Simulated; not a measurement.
Results of a calculation; reference values are marked as such.
Species: Cl XV. Configuration: [He] 2s1.

Code: a radial shooting solver on a logarithmic mesh with Libxc functionals. Model: non-relativistic Kohn-Sham, LDA (Slater exchange, Perdew-Wang correlation), spin-unpolarised, spherical densities, point nucleus; without spin polarisation the odd electron is poorly described.

Energy parts (hartree):
part                      energy
total                 -306.65632
kinetic                306.42936
electron-nucleus      -631.14188
Hartree                 28.47961
exchange-correlation   -10.42341

Orbitals (lengths in bohr, moments of r in powers of bohr; r(90%) holds 90 % of the orbital's charge):
orbital,occ.,eigenvalue (hartree),r(90%)
1s,2,-126.5578,0.162
2s,1,-28.45999,0.583

The highest occupied level is 2s at -774.44 eV. The density falls to 0.001 e/bohr^3 at r = 1.01 bohr. Virial ratio -V/T = 2.00074.

Time and hardware: the calculation behind this took 0.03 s of wall time on one thread (processor not recorded).
